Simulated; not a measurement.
`N#C[O][InH][F]` + CH₃NH₂ → `C[NH][InH][F]` + `N#CO` at 298.15 K and 1 bar (ligand exchange at the In–O bond).

Gas-phase electronic energies from the program, PBE0-D4/def2-TZVP geometries. CCSD(T)/CBS adds triple-zeta CCSD(T) − MP2 to the extrapolated MP2 energy (def2 sets, frozen cores). This one scheme is used for every species. def2 core potentials past Kr. For In outer-core shells are correlated without core-valence functions, which leaves a few kJ/mol of doubt a bond. Each species was taken in one conformer, which may not be the lowest.

| species | CCSD(T)/CBS energy (Eh) | H − E (kJ/mol) | S (J/(mol·K)) |
| --- | --- | --- | --- |
| `N#C[O][InH][F]` | -458.13560 | 72.4 | 352.2 |
| CH₃NH₂ | -95.75281 | 180.0 | 240.4 |
| `C[NH][InH][F]` | -385.38945 | 181.3 | 347.8 |
| `N#CO` | -168.48100 | 68.5 | 241.1 |

H − E and S are ideal-gas, rigid-rotor, harmonic terms from PBE0-D4/def2-TZVP, for one conformer and one mirror image of each species. 1 Eh = 2625.50 kJ/mol, R = 8.31446 J/(mol·K).

Question: By hand: ΔE, ΔH, ΔS and ΔG.

Answer: ΔE = (-385.38945) + (-168.48100) − (-458.13560) − (-95.75281) = 0.01796 Eh = 47.2 kJ/mol. Δ(H − E) = 181.3 + 68.5 − 72.4 − 180.0 = -2.6, so ΔH = 44.6 kJ/mol. ΔS = 347.8 + 241.1 − 352.2 − 240.4 = -3.7 J/(mol·K). ΔG = 44.6 − 298.15 × (-3.7)/1000 = 45.7 kJ/mol.

Question: By hand: the equilibrium constant, and the temperature at which ΔG would vanish if ΔH and ΔS stayed fixed.

Answer: log₁₀ K = −ΔG/(RT ln 10) = -8.0. ΔH and −TΔS have one sign here, so there is no such temperature.

The number of gas molecules stays the same, so ΔS is small and ΔH decides. A doubt of 5 kJ/mol in ΔE shifts log₁₀ K by 0.9 here. Other conformers and mirror images would add mixing entropy, several J/(mol·K) or more a flexible species. Modes under 60 cm⁻¹, often nearly free rotors, make the harmonic entropy too high. These are equilibria of isolated gas molecules and say nothing of rates. Largest T1 diagnostic: 0.017 (customary marks: 0.02 for closed shells, 0.045 for open ones).

ΔS is within the doubt of such terms, so its sign, and with it that verdict, could turn.

Wall times of runs on species here (4 to 9 atoms): PBE0-D4/def2-TZVP relaxation (4 runs), 4.4 to 42 s each; PBE0-D4/def2-TZVP vibrational analysis (4 runs), 22 s to 2.2 min each. They ran on 2 to 4 threads of AMD EPYC 7R13 or Arm Neoverse V1 (where recorded). Some hosts were shared, so the times are rough. The program was a development build.
